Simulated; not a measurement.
Values are calculated unless marked as measured or tabulated.
Pa27+, 64 electrons, occupied as [Kr] 4d10 4f14 5s2 5p2. Level of theory: scalar-relativistic Kohn-Sham, PBEsol, spin-polarised, spherical densities, finite nucleus; open shells are filled with parallel spins first (spin-orbit coupling, left out, can overturn this in heavy ions); Fermi nuclear charge, rms radius 5.6995 fm (a radial shooting solver on a logarithmic mesh with Libxc functionals).

Normalised radial functions P(r) = r R(r), r in bohr:

```
   r/bohr * 4d down, o 5s up (the largest magnitude, 1.82, reaches the edge; | marks zero, & curves that meet)
 0.001572                             *  o
 0.002048                             *   o
 0.002666                             *   o
 0.003444                             *   o
 0.004485                             *    o
 0.005839                             *    o
 0.007604                             *   o
 0.009822                             *  o
  0.01279                             |*o
  0.01665                            o|*
  0.02169                          o  | *
  0.02801                       o     |   *
  0.03648                      o      |     *
   0.0475                       o     |         *
  0.06185                            o|             *
  0.07989                             |    o           *
    0.104                             |         o     *
   0.1355                             |      o *
   0.1764                          *o |
   0.2297           *    o            |
   0.2967  *              o           |
   0.3863   *                         | o
    0.503            *                |                 o
    0.655                     *       |                      o
   0.8461                           * |              o
    1.102                             *    o
    1.435                             *o
    1.868                             &
```

4d down: eigenvalue -1374.6 eV, 1 radial node at r = 0.166 bohr, <r> = 0.358 bohr, 90 % of the charge inside 0.528 bohr. 5s up: eigenvalue -922.75 eV, 4 radial nodes at r = 0.0157, 0.0645, 0.167, 0.376 bohr, <r> = 0.633 bohr, 90 % of the charge inside 0.883 bohr.

The run behind this took 0.23 s of wall time on one thread (processor not recorded).
